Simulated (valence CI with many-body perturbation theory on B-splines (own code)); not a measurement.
## Cm²⁵⁺ in brief

Computed by relativistic CI+MBPT: three valence electrons over a frozen Dirac-Fock core [Xe] 4f14, a basis of 9 s, 9 p, 10 d, 8 f, 5 g, 3 h, 1 i functions for each j, with the one-electron correlation potential Σ1, the two-electron term Σ2, the three-electron term Σ3, Breit, model QED; selected CI, second order for the rest (own B-spline code, finite nucleus).

No measured spectrum was set against this ion. As an estimate, terms of the open shell hold to 2 to 4 % of their energy, and close levels can change places. Only levels of the ground parity were solved; by the run's estimate the other parity begins above the list, which can be wrong where configurations are misplaced.

Levels are named by their leading jj configuration (3d3/2^4 stands for four electrons in 3d with j = 3/2), which in mixed levels can hold well under half, so a name can repeat and another be missing.

Rates and lifetimes use the calculated energies. Strong lines usually hold to 10 to 20 %, long lifetimes can be off by a factor of two.

(1) What is the ground level?

(2) How well does LS coupling describe the low levels?

(3) What is the ionisation energy?

Answers

(1) (5d3/2^3) J=3/2, composition 46 % 5d³ ⁴F + 38 % 5d³ ²D + 11 % 5d³ ²P, g = 0.713.

(2) Among the lowest 19 levels the leading LS term, summed over configurations, holds 57 % on average. For single configurations the figures are 57 % in LS and 98 % in jj coupling. Terms mix most in the J = 5/2 level at 242370 cm⁻¹, where the leading one holds 39 %.

(3) 690.56 eV; NIST lists 689 ± 4 eV (theoretical).

Run time: the run behind this took 70 s (wall time) on one thread of Arm Neoverse V2. The host was shared with other jobs, which can slow a run.
